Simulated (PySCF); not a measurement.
ORD: `C=C1[C@H](Cl)CO[C@H]1F`, C₅H₆ClFO

Molfile (atoms numbered from 1):
```
C5H6ClFO
     RDKit          3D

 14 14  0  0  0  0  0  0  0  0999 V2000
    1.1462    0.2562   -1.6465 C   0  0  0  0  0  0  0  0  0  0  0  0
    0.4282    0.0224   -0.5642 C   0  0  0  0  0  0  0  0  0  0  0  0
   -0.1175    1.0208    0.4128 C   0  0  2  0  0  0  0  0  0  0  0  0
    1.2314    1.7211    1.3734 Cl  0  0  0  0  0  0  0  0  0  0  0  0
   -1.0320    0.1642    1.2913 C   0  0  0  0  0  0  0  0  0  0  0  0
   -0.5257   -1.1601    1.1934 O   0  0  0  0  0  0  0  0  0  0  0  0
   -0.0267   -1.3339   -0.0701 C   0  0  1  0  0  0  0  0  0  0  0  0
   -1.0326   -1.7929   -0.9241 F   0  0  0  0  0  0  0  0  0  0  0  0
    1.4104    1.2582   -1.9371 H   0  0  0  0  0  0  0  0  0  0  0  0
    1.4888   -0.5461   -2.2759 H   0  0  0  0  0  0  0  0  0  0  0  0
   -0.6256    1.8631   -0.0541 H   0  0  0  0  0  0  0  0  0  0  0  0
   -2.0587    0.2027    0.9050 H   0  0  0  0  0  0  0  0  0  0  0  0
   -1.0220    0.4443    2.3437 H   0  0  0  0  0  0  0  0  0  0  0  0
    0.7352   -2.1204   -0.0698 H   0  0  0  0  0  0  0  0  0  0  0  0
  1  2  2  0
  2  3  1  0
  3  4  1  0
  3  5  1  0
  5  6  1  0
  6  7  1  0
  7  8  1  0
  7  2  1  0
  1  9  1  0
  1 10  1  0
  3 11  1  6
  5 12  1  0
  5 13  1  0
  7 14  1  1
M  END
```

The calculation used TDDFT CAM-B3LYP/def2-SVPD circular dichroism and optical rotation, one conformer, gas phase (PySCF 2.14.0). Geometry: GFN2-xTB.

Stereocentres: C3 S, C7 S.

**Question.** Give the optical rotatory dispersion at 633, 589.3, 546, 436, 405, 365, 355 nm.

**Answer.** [α] in deg dm⁻¹ (g/mL)⁻¹:
| λ (nm) | origin-invariant length gauge | modified velocity gauge | length gauge (centre of mass) | isotropic polarisability (au) |
| --- | --- | --- | --- | --- |
| 633 | -286.7 | -285.5 | -287.9 | 76.6 |
| 589.3 | -338.1 | -336.6 | -339.5 | 76.9 |
| 546 | -404.7 | -402.9 | -406.4 | 77.2 |
| 436 | -711.8 | -708.5 | -714.8 | 78.7 |
| 405 | -870.2 | -866.1 | -873.8 | 79.4 |
| 365 | -1177.9 | -1172.1 | -1182.6 | 80.6 |
| 355 | -1283.2 | -1277.0 | -1288.4 | 81.0 |

**Question.** And for the mirror image at 589.3 nm?

**Answer.** +338.1 deg dm⁻¹ (g/mL)⁻¹ (origin-invariant length gauge): the same size and the opposite sign.

**Question.** What is the molar rotation [Φ] = [α]·M/100 of the geometry above at 589.3 nm?

**Answer.** With M = 136.55 g/mol, -461.6 deg cm² dmol⁻¹ (origin-invariant length gauge).

The first excitation lies at 6.19 eV (200 nm) with R = -37.3 × 10⁻⁴⁰ esu² cm² (velocity form).

The PySCF run behind this (14 atoms in its input) took 2.3 min of wall time on one thread of Arm Neoverse N1, with a peak memory of 0.96 GiB. The host was shared with other jobs, which can slow a run.
